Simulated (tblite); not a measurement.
Record of a relaxation.

C₅H₈BF₃ (charge +1 and doublet state).
Atom-mapped SMILES: `[CH3:1][BH:2][CH+:3][CH:4][CH2:5][C:6]([F:7])([F:8])[F:9]` (hydrogens: H10, H11, H12 on C1; H13 on B2; H14 on C3; H15 on C4; H16, H17 on C5)

Computed with GFN2-xTB (tblite), gas phase: L-BFGS steps from a force-field or distance-geometry start until the largest atomic force falls under 0.01 eV/Å. 7 of its 147 geometries are shown.

Step 0: E = -805.6705 eV, largest atomic force 3.912 eV/Å
```
atom  x, y, z in Å  |  force x, y, z in eV/Å
C1      2.891    0.745    0.158   -1.701  -0.449   1.211
B2      1.476    0.195   -0.389    1.593   0.008  -0.325
C3      0.566   -0.516    0.631   -2.625  -1.492   0.377
C4     -0.628   -1.271    0.238    2.792   2.539  -1.031
C5     -1.814   -0.493   -0.189   -0.298  -0.864   0.441
C6     -2.235    0.423    0.959   -1.438   0.915   0.596
F7     -1.235    1.295    1.323   -1.338  -1.199  -0.088
F8     -2.687   -0.324    2.033    1.064   1.253  -1.258
F9     -3.318    1.154    0.539    1.333  -0.548   0.659
H10     3.661    0.007   -0.107   -0.035   0.531  -0.170
H11     3.106    1.763   -0.245    0.064  -0.909   0.307
H12     2.844    0.736    1.288    0.485   0.491  -1.202
H13     1.349   -0.049   -1.521   -0.383   0.293  -0.075
H14     0.813   -0.430    1.688    0.143  -0.221  -0.223
H15    -0.469   -2.213   -0.276   -0.194  -0.431   0.601
H16    -1.647    0.141   -1.077    0.163  -0.135   0.143
H17    -2.682   -1.151   -0.413    0.374   0.219   0.036
```

Step 24: E = -806.9524 eV, largest atomic force 0.310 eV/Å
```
atom  x, y, z in Å  |  force x, y, z in eV/Å
C1      2.898    0.610    0.225    0.124   0.130   0.046
B2      1.645   -0.113   -0.325    0.125   0.103  -0.064
C3      0.546   -0.593    0.672   -0.227   0.038   0.207
C4     -0.500   -1.127    0.009    0.075   0.127  -0.236
C5     -1.852   -0.544   -0.083   -0.099  -0.011  -0.134
C6     -2.284    0.439    1.008   -0.003  -0.017   0.111
F7     -1.297    1.291    1.331   -0.047   0.110  -0.106
F8     -2.628   -0.182    2.128   -0.057  -0.066   0.063
F9     -3.319    1.149    0.574    0.077  -0.014   0.112
H10     3.843    0.142   -0.053    0.003  -0.113   0.000
H11     2.922    1.565   -0.314   -0.005   0.043   0.019
H12     2.909    0.782    1.295    0.029  -0.078   0.054
H13     1.395   -0.128   -1.461    0.225  -0.101  -0.173
H14     0.469   -0.167    1.662    0.106   0.020   0.065
H15    -0.304   -1.859   -0.779   -0.067  -0.039   0.083
H16    -1.815    0.035   -1.018   -0.188   0.063  -0.136
H17    -2.635   -1.289   -0.231   -0.072  -0.196   0.089
```

Step 49: E = -807.5253 eV, largest atomic force 0.179 eV/Å
```
atom  x, y, z in Å  |  force x, y, z in eV/Å
C1      3.124    0.574    0.330   -0.049   0.017  -0.046
B2      1.918   -0.177   -0.253    0.034  -0.142  -0.103
C3      0.449   -0.254    0.198   -0.032   0.070   0.057
C4     -0.646   -0.699   -0.432    0.001  -0.105  -0.035
C5     -2.077   -0.576   -0.053    0.005   0.023  -0.035
C6     -2.407    0.422    1.065    0.020   0.051   0.010
F7     -1.520    1.428    1.117    0.047   0.113  -0.016
F8     -2.389   -0.154    2.269    0.051  -0.046  -0.029
F9     -3.603    0.962    0.882   -0.027  -0.048   0.020
H10     4.115    0.188    0.090   -0.026  -0.054  -0.039
H11     3.134    1.612   -0.010   -0.048   0.063   0.016
H12     3.060    0.588    1.423    0.010   0.025   0.002
H13     2.110   -0.891   -1.183    0.074   0.033   0.149
H14     0.357    0.116    1.222   -0.054  -0.061   0.039
H15    -0.523   -1.263   -1.356   -0.037   0.072   0.019
H16    -2.671   -0.297   -0.934    0.041  -0.019   0.050
H17    -2.438   -1.565    0.263   -0.009   0.010  -0.059
```

Step 73: E = -807.7024 eV, largest atomic force 0.115 eV/Å
```
atom  x, y, z in Å  |  force x, y, z in eV/Å
C1      2.999    0.649    0.262   -0.025  -0.024  -0.008
B2      1.913   -0.402   -0.024    0.057  -0.025  -0.049
C3      0.422   -0.467    0.300   -0.057   0.000   0.004
C4     -0.636   -0.631   -0.525    0.025   0.002   0.048
C5     -2.063   -0.447   -0.170    0.008   0.017   0.043
C6     -2.295    0.475    1.030   -0.026   0.022   0.047
F7     -1.705    1.663    0.851    0.013  -0.034  -0.025
F8     -1.766   -0.040    2.153   -0.075   0.011   0.015
F9     -3.584    0.682    1.247    0.028  -0.017  -0.013
H10     3.993    0.446   -0.133   -0.030   0.043   0.000
H11     2.705    1.646   -0.075   -0.010  -0.021  -0.031
H12     3.103    0.702    1.351    0.033  -0.007   0.031
H13     2.253   -1.426   -0.513    0.043   0.038   0.050
H14     0.246   -0.406    1.380    0.017  -0.029  -0.110
H15    -0.472   -0.922   -1.556    0.023  -0.013  -0.010
H16    -2.648   -0.072   -1.017    0.026   0.026   0.022
H17    -2.472   -1.438    0.080   -0.050   0.012  -0.014
```

Step 97: E = -807.7254 eV, largest atomic force 0.093 eV/Å
```
atom  x, y, z in Å  |  force x, y, z in eV/Å
C1      2.930    0.685    0.209   -0.025  -0.007  -0.011
B2      1.936   -0.479    0.019    0.060   0.051   0.033
C3      0.444   -0.564    0.346   -0.040  -0.036  -0.076
C4     -0.613   -0.698   -0.486    0.041   0.057   0.039
C5     -2.031   -0.400   -0.182   -0.015  -0.012   0.004
C6     -2.273    0.483    1.044   -0.025  -0.007   0.025
F7     -1.578    1.626    0.967    0.017  -0.035  -0.019
F8     -1.891   -0.115    2.182    0.036  -0.023  -0.021
F9     -3.558    0.784    1.157    0.011   0.037   0.013
H10     3.907    0.589   -0.260   -0.033  -0.021  -0.008
H11     2.496    1.633   -0.122    0.011  -0.014   0.020
H12     3.122    0.775    1.285   -0.018  -0.011  -0.032
H13     2.369   -1.506   -0.373   -0.017   0.022   0.035
H14     0.262   -0.498    1.420   -0.019   0.030   0.030
H15    -0.448   -1.026   -1.507    0.017  -0.012  -0.025
H16    -2.523    0.076   -1.038    0.016   0.012  -0.003
H17    -2.560   -1.352   -0.023   -0.016  -0.031  -0.003
```

Step 122: E = -807.7375 eV, largest atomic force 0.014 eV/Å
```
atom  x, y, z in Å  |  force x, y, z in eV/Å
C1      2.881    0.718    0.173   -0.006  -0.003  -0.006
B2      1.926   -0.485    0.079    0.006  -0.001   0.009
C3      0.425   -0.576    0.350   -0.007   0.001   0.004
C4     -0.617   -0.729   -0.495    0.004   0.005   0.007
C5     -2.031   -0.389   -0.210    0.001   0.001   0.004
C6     -2.231    0.458    1.049   -0.005   0.001   0.003
F7     -1.419    1.528    1.040   -0.010  -0.006   0.006
F8     -1.936   -0.229    2.162    0.000   0.003  -0.007
F9     -3.477    0.889    1.153    0.002  -0.003  -0.005
H10     3.814    0.638   -0.380    0.005  -0.002  -0.003
H11     2.394    1.651   -0.117    0.001   0.008  -0.005
H12     3.169    0.817    1.225    0.013  -0.005   0.003
H13     2.397   -1.542   -0.150    0.000   0.000  -0.002
H14     0.226   -0.469    1.419   -0.001   0.004  -0.001
H15    -0.443   -1.093   -1.502   -0.004  -0.003   0.000
H16    -2.478    0.147   -1.055    0.000   0.004  -0.001
H17    -2.608   -1.320   -0.103   -0.001  -0.004  -0.005
```

Step 146: E = -807.7406 eV, largest atomic force 0.009 eV/Å
```
atom  x, y, z in Å  |  force x, y, z in eV/Å
C1      2.929    0.705    0.134    0.004  -0.001   0.000
B2      1.929   -0.463    0.121    0.000  -0.004  -0.005
C3      0.424   -0.508    0.383    0.001   0.003   0.003
C4     -0.608   -0.712   -0.464   -0.002   0.000   0.002
C5     -2.029   -0.371   -0.225   -0.003   0.001  -0.002
C6     -2.289    0.419    1.058   -0.002  -0.003   0.002
F7     -1.520    1.519    1.111   -0.008  -0.004   0.000
F8     -1.994   -0.300    2.150    0.000  -0.002  -0.001
F9     -3.554    0.796    1.146    0.007   0.004  -0.003
H10     3.792    0.593   -0.520   -0.001   0.003   0.003
H11     2.454    1.661   -0.093    0.003  -0.002   0.001
H12     3.345    0.774    1.145   -0.002  -0.002  -0.007
H13     2.369   -1.548   -0.038    0.001   0.006   0.004
H14     0.215   -0.329    1.440    0.000  -0.004  -0.001
H15    -0.420   -1.135   -1.446    0.002   0.002   0.002
H16    -2.431    0.211   -1.065    0.000  -0.004  -0.003
H17    -2.618   -1.300   -0.197    0.001   0.007   0.004
```

**Question.** Summarise the path.

**Answer.** The energy falls by 47.74 kcal/mol from step 0 to step 146; nine tenths of that is first reached at step 52. It falls at every step. The largest force goes from 3.912 to 0.009 eV/Å. Among the bonds C3–C4 changes most, from 1.466 to 1.351 Å; the atoms move by 0.888 Å rms after alignment.

**Question.** Follow the three bonds and two angles with the largest change from start to end.

**Answer.** 
```json
{"step": "0", "E above end (kcal/mol)": "47.74", "largest force (eV/Å)": "3.912", "C3–C4 (Å)": "1.466", "C1–B2 (Å)": "1.613", "C6–F9 (Å)": "1.372", "C1–B2–C3 (°)": "116.8", "C3–C4–C5 (°)": "117.3"}
{"step": "6", "E above end (kcal/mol)": "28.63", "largest force (eV/Å)": "0.282", "C3–C4 (Å)": "1.363", "C1–B2 (Å)": "1.546", "C6–F9 (Å)": "1.323", "C1–B2–C3 (°)": "116.1", "C3–C4–C5 (°)": "124.5"}
{"step": "13", "E above end (kcal/mol)": "26.29", "largest force (eV/Å)": "0.497", "C3–C4 (Å)": "1.357", "C1–B2 (Å)": "1.530", "C6–F9 (Å)": "1.321", "C1–B2–C3 (°)": "116.1", "C3–C4–C5 (°)": "131.7"}
{"step": "19", "E above end (kcal/mol)": "20.58", "largest force (eV/Å)": "0.605", "C3–C4 (Å)": "1.352", "C1–B2 (Å)": "1.557", "C6–F9 (Å)": "1.325", "C1–B2–C3 (°)": "118.4", "C3–C4–C5 (°)": "127.3"}
{"step": "25", "E above end (kcal/mol)": "17.84", "largest force (eV/Å)": "0.348", "C3–C4 (Å)": "1.347", "C1–B2 (Å)": "1.551", "C6–F9 (Å)": "1.328", "C1–B2–C3 (°)": "119.2", "C3–C4–C5 (°)": "125.2"}
{"step": "32", "E above end (kcal/mol)": "13.94", "largest force (eV/Å)": "0.684", "C3–C4 (Å)": "1.346", "C1–B2 (Å)": "1.541", "C6–F9 (Å)": "1.326", "C1–B2–C3 (°)": "118.0", "C3–C4–C5 (°)": "127.3"}
{"step": "38", "E above end (kcal/mol)": "10.16", "largest force (eV/Å)": "0.660", "C3–C4 (Å)": "1.326", "C1–B2 (Å)": "1.512", "C6–F9 (Å)": "1.326", "C1–B2–C3 (°)": "121.6", "C3–C4–C5 (°)": "131.0"}
{"step": "44", "E above end (kcal/mol)": "6.26", "largest force (eV/Å)": "0.444", "C3–C4 (Å)": "1.333", "C1–B2 (Å)": "1.521", "C6–F9 (Å)": "1.327", "C1–B2–C3 (°)": "128.7", "C3–C4–C5 (°)": "130.2"}
{"step": "51", "E above end (kcal/mol)": "4.84", "largest force (eV/Å)": "0.110", "C3–C4 (Å)": "1.340", "C1–B2 (Å)": "1.537", "C6–F9 (Å)": "1.326", "C1–B2–C3 (°)": "131.3", "C3–C4–C5 (°)": "129.4"}
{"step": "57", "E above end (kcal/mol)": "4.30", "largest force (eV/Å)": "0.146", "C3–C4 (Å)": "1.345", "C1–B2 (Å)": "1.539", "C6–F9 (Å)": "1.325", "C1–B2–C3 (°)": "132.7", "C3–C4–C5 (°)": "128.2"}
{"step": "63", "E above end (kcal/mol)": "2.77", "largest force (eV/Å)": "0.623", "C3–C4 (Å)": "1.353", "C1–B2 (Å)": "1.549", "C6–F9 (Å)": "1.335", "C1–B2–C3 (°)": "133.0", "C3–C4–C5 (°)": "125.2"}
{"step": "70", "E above end (kcal/mol)": "0.99", "largest force (eV/Å)": "0.160", "C3–C4 (Å)": "1.348", "C1–B2 (Å)": "1.534", "C6–F9 (Å)": "1.320", "C1–B2–C3 (°)": "132.7", "C3–C4–C5 (°)": "126.1"}
{"step": "76", "E above end (kcal/mol)": "0.76", "largest force (eV/Å)": "0.086", "C3–C4 (Å)": "1.350", "C1–B2 (Å)": "1.538", "C6–F9 (Å)": "1.321", "C1–B2–C3 (°)": "132.9", "C3–C4–C5 (°)": "126.6"}
{"step": "83", "E above end (kcal/mol)": "0.62", "largest force (eV/Å)": "0.051", "C3–C4 (Å)": "1.350", "C1–B2 (Å)": "1.538", "C6–F9 (Å)": "1.323", "C1–B2–C3 (°)": "132.3", "C3–C4–C5 (°)": "126.8"}
{"step": "89", "E above end (kcal/mol)": "0.49", "largest force (eV/Å)": "0.065", "C3–C4 (Å)": "1.351", "C1–B2 (Å)": "1.539", "C6–F9 (Å)": "1.324", "C1–B2–C3 (°)": "131.3", "C3–C4–C5 (°)": "126.7"}
{"step": "95", "E above end (kcal/mol)": "0.39", "largest force (eV/Å)": "0.067", "C3–C4 (Å)": "1.351", "C1–B2 (Å)": "1.541", "C6–F9 (Å)": "1.323", "C1–B2–C3 (°)": "130.5", "C3–C4–C5 (°)": "127.0"}
{"step": "102", "E above end (kcal/mol)": "0.26", "largest force (eV/Å)": "0.075", "C3–C4 (Å)": "1.350", "C1–B2 (Å)": "1.538", "C6–F9 (Å)": "1.324", "C1–B2–C3 (°)": "129.8", "C3–C4–C5 (°)": "127.3"}
{"step": "108", "E above end (kcal/mol)": "0.16", "largest force (eV/Å)": "0.065", "C3–C4 (Å)": "1.351", "C1–B2 (Å)": "1.538", "C6–F9 (Å)": "1.322", "C1–B2–C3 (°)": "129.5", "C3–C4–C5 (°)": "126.7"}
{"step": "114", "E above end (kcal/mol)": "0.08", "largest force (eV/Å)": "0.038", "C3–C4 (Å)": "1.351", "C1–B2 (Å)": "1.538", "C6–F9 (Å)": "1.322", "C1–B2–C3 (°)": "129.6", "C3–C4–C5 (°)": "126.3"}
{"step": "121", "E above end (kcal/mol)": "0.07", "largest force (eV/Å)": "0.014", "C3–C4 (Å)": "1.351", "C1–B2 (Å)": "1.539", "C6–F9 (Å)": "1.322", "C1–B2–C3 (°)": "130.2", "C3–C4–C5 (°)": "126.2"}
{"step": "127", "E above end (kcal/mol)": "0.07", "largest force (eV/Å)": "0.014", "C3–C4 (Å)": "1.351", "C1–B2 (Å)": "1.539", "C6–F9 (Å)": "1.322", "C1–B2–C3 (°)": "130.5", "C3–C4–C5 (°)": "126.2"}
{"step": "133", "E above end (kcal/mol)": "0.06", "largest force (eV/Å)": "0.026", "C3–C4 (Å)": "1.351", "C1–B2 (Å)": "1.540", "C6–F9 (Å)": "1.322", "C1–B2–C3 (°)": "130.6", "C3–C4–C5 (°)": "126.5"}
{"step": "140", "E above end (kcal/mol)": "0.02", "largest force (eV/Å)": "0.041", "C3–C4 (Å)": "1.351", "C1–B2 (Å)": "1.538", "C6–F9 (Å)": "1.323", "C1–B2–C3 (°)": "131.0", "C3–C4–C5 (°)": "126.7"}
{"step": "146", "E above end (kcal/mol)": "0.00", "largest force (eV/Å)": "0.009", "C3–C4 (Å)": "1.351", "C1–B2 (Å)": "1.538", "C6–F9 (Å)": "1.323", "C1–B2–C3 (°)": "131.4", "C3–C4–C5 (°)": "126.7"}
```

The cost below is that of the whole relaxation. The run took 0.61 s of wall time on an AMD EPYC 9R45 with one thread, no GPU, on a shared host.
